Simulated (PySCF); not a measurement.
Compounds:

A. SMILES Cc1cc(C)cc(F)c1
B. `C=C[C@@H]1C=C[C@@H]2C[C@]12F`
C. SMILES C(F)C1=CC=CC12CC2

Spectrum 1. ¹³C{¹H} NMR (computed): δ 152.1 (C), 151.9 (CH), 138.9 (CH), 134.9 (CH), 81.3 (CH2), 41.6 (C), 17.1 (CH2).

Spectrum 2. ¹³C{¹H} NMR (computed): δ 173.4 (C), 146.0 (C), 129.8 (CH), 118.3 (CH), 24.0 (CH3).

Spectrum 3. ¹³C{¹H} NMR (computed): δ 147.2 (CH), 143.6 (CH), 141.1 (CH), 124.1 (CH2), 90.1 (C), 61.6 (CH), 33.1 (CH), 22.7 (CH2).

All values are calculated (PySCF 2.14.0 with density-fitted response routines): GFN2-xTB geometry, PBE0/pcSseg-1 with gauge-including orbitals. Non-relativistic Hamiltonian, equivalent nuclei averaged, one computed conformer, gas phase.

Referencing at the same level of theory: ¹³C (186.93 ppm) vs TMS. Splittings of carbon signals by F and P are missing where no couplings were computed. Shifts are as computed. Against solution values, carbons near 30 ppm lie about +3 ppm off and those near 130 ppm about +5 ppm (rms about the fit 2.1 ppm; single classes can miss by 10 ppm). Of 1328 compounds with measured shifts, 309 miss one by over three times the rms of a fit or turn the order of signals round; such compounds aren't used in these exercises. Signals without a measured value on file couldn't be tested in this way; 1H shifts scatter by 0.2 ppm about their fit, and single ones miss by 0.5 ppm.

Q: Which spectrum belongs to which compound?

A: 1–C, 2–A, 3–B.

- Spectrum 1 (C): 7 ¹³C signals; δC 152.1 is a fully substituted alkene carbon; δC 151.9 is an alkene CH.
- Spectrum 2 (A): 5 ¹³C signals; δC 173.4 is an aromatic carbon bearing fluorine; δC 129.8 is an aromatic CH.
- Spectrum 3 (B): 8 ¹³C signals; δC 147.2 is an alkene CH; δC 143.6 is an alkene CH.

Cost: 3 timed runs behind this (PBE0/pcSseg-1 NMR shielding; inputs of 18 atoms) took 25 to 48 s of wall time each, on one thread of various Arm Neoverse processors. The hosts were shared with other jobs, which can slow a run.
